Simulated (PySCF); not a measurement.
C$_{2}$H, charge +1, singlet, geometry from GFN2-xTB (a state made from the parent by changing its charge); PySCF with DF-B3LYP/pc-1.

PySCF was given this input:
```python
from pyscf import gto, scf, dft

mol = gto.M(
    atom='''
C    -0.00000000   -0.00000000   -0.71786075
C     0.00000000    0.00000000    0.45571621
H     0.00000000    0.00000000    1.57286727
''',
    basis='pc-1',
    charge=1,
    verbose=5,
)

mf = dft.RKS(mol)
mf.xc = 'b3lyp'
mf = mf.density_fit(auxbasis='def2-universal-jkfit')
mf.kernel()
mf.analyze()
```

### Question
Predict the main parts of the log of this PySCF run.

### Answer

```
PySCF version 2.14.0

[INPUT] verbose = 5
[INPUT] max_memory = 4000
[INPUT] num. atoms = 3
[INPUT] num. electrons = 12
[INPUT] charge = 1
[INPUT] spin (= nelec alpha-beta = 2S) = 0
[INPUT] symmetry False subgroup None
[INPUT] Mole.unit = angstrom
[INPUT] Symbol           X                Y                Z      unit          X                Y                Z       unit  Magmom
[...]
[INPUT] ---------------- BASIS SET ----------------
[INPUT] l, kappa, [nprim/nctr], expnt,             c_1 c_2 ...
[INPUT] C
[...]
                                188.57            0.041496 -0.0002744    0
                                42.839            0.18263 -0.0025583    0
                                11.818            0.46129 -0.033375    0
                                3.5567            0.44931 -0.087305    0
                                0.54258              0 0.53415    0
                                0.16058              0    0    1
[...]
                                1.9298            0.23108    0
                                0.52522           0.51227    0
                                0.13608              0    1
[...]
[INPUT] H
[...]
                                1.8687            0.15564    0
                                0.41821           0.48898    0
                                0.1061               0    1
[...]
nuclear repulsion = 20.4609057027219
number of shells = 8
number of NR pGTOs = 55
number of NR cGTOs = 33
basis = pc-1
ecp = {}

******** <class 'pyscf.df.df_jk.DFRKS'> ********
method = DFRKS
initial guess = minao
damping factor = 0
level_shift factor = 0
DIIS = <class 'pyscf.scf.diis.CDIIS'>
diis_start_cycle = 1
diis_space = 8
diis_damp = 0
SCF conv_tol = 1e-09
SCF conv_tol_grad = None
SCF max_cycles = 50
direct_scf = False
XC library pyscf.dft.libxc version 7.1.2
    S. Lehtola, C. Steigemann, M. J. T. Oliveira, and M. A. L. Marques,  SoftwareX 7, 1–5 (2018)
XC functionals = b3lyp
    P. J. Stephens, F. J. Devlin, C. F. Chabalowski, and M. J. Frisch,  J. Phys. Chem. 98, 11623 (1994)
radial grids:
    Treutler-Ahlrichs [JCP 102, 346 (1995); DOI:10.1063/1.469408] (M4) radial grids

becke partition: Becke, JCP 88, 2547 (1988); DOI:10.1063/1.454033
pruning grids: <function nwchem_prune>
grids dens level: 3
symmetrized grids: False
atomic radii adjust function: <function treutler_atomic_radii_adjust>
small_rho_cutoff = 0
Set gradient conv threshold to 3.16228e-05
Initial guess from minao.
[...]
converged SCF energy = -76.0600918506916
Total Energy =                         -76.060091850691606
[...]
1 C 3dyz        -0.00000   0.02107   0.03512   0.00000  -0.00000
1 C 3dz^2       -0.00000   0.00000  -0.00000   0.53486  -0.18476
1 C 3dxz        -0.00000   0.03512  -0.02107  -0.00000   0.00000
1 C 3dx2-y2      0.74892   0.00000   0.00000   0.00000   0.00000
2 H 1s           0.00000  -0.00000  -0.00000  -0.01137  -0.04979
2 H 2s          -0.00000   0.00000   0.00000   0.09055  -0.03636
2 H 2px         -0.00000   0.66026  -0.39602   0.00000  -0.00000
2 H 2py         -0.00000   0.39602   0.66026  -0.00000   0.00000
2 H 2pz          0.00000  -0.00000  -0.00000  -0.50637   0.65719
               #31       #32       #33
0 C 1s          -0.00000  -0.00000  -0.00051
0 C 2s          -0.00000  -0.00000  -0.04010
0 C 3s           0.00000   0.00000   0.02477
0 C 2px          0.02324  -0.01395   0.00000
0 C 2py          0.01395   0.02324  -0.00000
0 C 2pz         -0.00000  -0.00000  -0.04659
0 C 3px         -0.02642   0.01586   0.00000
0 C 3py         -0.01586  -0.02642  -0.00000
0 C 3pz          0.00000   0.00000   0.07133
0 C 3dxy        -0.00000   0.00000   0.00000
0 C 3dyz         0.26016   0.43340   0.00000
0 C 3dz^2        0.00000   0.00000  -0.27683
0 C 3dxz         0.43340  -0.26016  -0.00000
0 C 3dx2-y2      0.00000   0.00000   0.00000
1 C 1s          -0.00000  -0.00000  -0.00297
1 C 2s          -0.00000  -0.00000   0.06071
1 C 3s          -0.00000  -0.00000   0.03263
1 C 2px         -0.01108   0.00665   0.00000
1 C 2py         -0.00665  -0.01108  -0.00000
1 C 2pz          0.00000   0.00000  -0.01470
1 C 3px          0.01241  -0.00745   0.00000
1 C 3py          0.00745   0.01241  -0.00000
1 C 3pz         -0.00000  -0.00000   0.03260
1 C 3dxy        -0.00000   0.00000   0.00000
1 C 3dyz         0.37859   0.63070   0.00000
1 C 3dz^2       -0.00000  -0.00000   0.78114
1 C 3dxz         0.63070  -0.37859  -0.00000
1 C 3dx2-y2      0.00000   0.00000   0.00000
2 H 1s           0.00000  -0.00000  -0.02308
2 H 2s          -0.00000  -0.00000   0.08328
2 H 2px         -0.38468   0.23091  -0.00000
2 H 2py         -0.23091  -0.38468   0.00000
2 H 2pz          0.00000   0.00000   0.53870
 ** Mulliken pop on meta-lowdin orthogonal AOs  **
 ** Mulliken pop  **
[...]
 ** Mulliken atomic charges  **
charge of    0C =      0.56593
charge of    1C =      0.13557
charge of    2H =      0.29851

WARN: System has nonzero charge 1; the dipole moment is origin-dependent.
Location of origin: [0. 0. 0.]

Dipole moment(X, Y, Z, Debye): -0.00000,  0.00000, -0.78067
```
